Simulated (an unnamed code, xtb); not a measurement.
C4H2ClF3: which of two isomers lies lower

Structure X: `F/C=C/C(Cl)=C(F)F`, a singlet. Structure Y: `C#C[C@H](Cl)C(F)(F)F`, a singlet. Both are isolated molecules in the gas phase, relaxed with PBE0-D3(BJ)/def2-SVP; the shapes shown needn't be the lowest conformers.

X (Å):

```csv
atom,x (Å),y (Å),z (Å)
C,-1.8992,0.9301,-0.1668
C,-0.5781,0.8770,0.0212
C,0.2000,1.9282,0.6461
C,1.5275,1.8361,0.8189
Cl,-0.5894,3.3650,1.1985
F,-2.5548,-0.0655,-0.7453
F,2.2258,0.7949,0.4394
F,2.2788,2.7445,1.3719
H,-2.5405,1.7651,0.1261
H,-0.0369,-0.0113,-0.3131
```

Y (Å):

```xyz
10

C    -1.6593    0.2565    1.7094
C    -0.7656    0.5982    0.9712
C     0.2987    1.0015    0.0734
C     0.1751    2.4706   -0.3477
Cl    1.9090    0.7309    0.8051
F     1.1385    2.7928   -1.2032
F    -0.9960    2.6532   -0.9567
F     0.2407    3.2914    0.6893
H    -2.4530   -0.0447    2.3689
H     0.2658    0.4073   -0.8527
```

Task: Estimate which is lower in electronic energy at CCSD(T)/def2-SVP + ΔMP2/def2-TZVPP, and by roughly how much.

Result: Too close to call at this level: CCSD(T)/def2-SVP + ΔMP2/def2-TZVPP gives E(Y) − E(X) = −0.67 kcal/mol.

The same difference at several levels:

```json
{"level": "GFN2-xTB", "geometry": "GFN2-xTB", "E(Y) − E(X) (kcal/mol)": "+11.19", "departure from the last row (kcal/mol)": "+11.87", "job, with rough time for the two": "optimisation"}
{"level": "HF/STO-3G", "geometry": "GFN2-xTB", "E(Y) − E(X) (kcal/mol)": "+3.99", "departure from the last row (kcal/mol)": "+4.66", "job, with rough time for the two": "single point, 1 s"}
{"level": "r2SCAN-D4/def2-SVP", "geometry": "GFN2-xTB", "E(Y) − E(X) (kcal/mol)": "+6.69", "departure from the last row (kcal/mol)": "+7.37", "job, with rough time for the two": "single point, 5.6 s"}
{"level": "PBE0-D3(BJ)/def2-SVP", "geometry": "PBE0-D3(BJ)/def2-SVP", "E(Y) − E(X) (kcal/mol)": "+6.54", "departure from the last row (kcal/mol)": "+7.22", "job, with rough time for the two": "optimisation, 59 s"}
{"level": "HF/def2-SVP", "geometry": "PBE0-D3(BJ)/def2-SVP", "E(Y) − E(X) (kcal/mol)": "−4.72", "departure from the last row (kcal/mol)": "−4.05", "job, with rough time for the two": "part of the CCSD(T) run"}
{"level": "MP2/def2-SVP", "geometry": "PBE0-D3(BJ)/def2-SVP", "E(Y) − E(X) (kcal/mol)": "−4.80", "departure from the last row (kcal/mol)": "−4.13", "job, with rough time for the two": "part of the CCSD(T) run"}
{"level": "CCSD(T)/def2-SVP", "geometry": "PBE0-D3(BJ)/def2-SVP", "E(Y) − E(X) (kcal/mol)": "−1.96", "departure from the last row (kcal/mol)": "−1.29", "job, with rough time for the two": "single point"}
{"level": "CCSD(T)/def2-SVP + ΔMP2/def2-TZVPP", "geometry": "PBE0-D3(BJ)/def2-SVP", "E(Y) − E(X) (kcal/mol)": "−0.67", "departure from the last row (kcal/mol)": "", "job, with rough time for the two": "single point, 81 s"}
```

As drawn, Y has 1 C≡C, 1 C–C in place of 2 C=C.

The largest departure from CCSD(T)/def2-SVP + ΔMP2/def2-TZVPP is that of GFN2-xTB, 11.87 kcal/mol. The last row adds to CCSD(T) the change of the MP2 difference between the two basis sets, here +1.29 kcal/mol.

With thermal terms from frequencies at re-optimised GFN2-xTB minima (ideal gas, soft modes damped towards free rotors, one conformer each, 298.15 K, 1 atm): on the last row, ΔE + ΔZPE = −1.44, ΔH = −1.41, ΔG = −1.29 kcal/mol.

The correlated steps freeze 12 core orbitals. Mirror images aren't counted in ΔG. Programs: unnamed code, xtb 6.7.1; the last row on 2 threads of Intel(R) Xeon(R) Platinum 8488C (Sapphire Rapids) on a shared host.
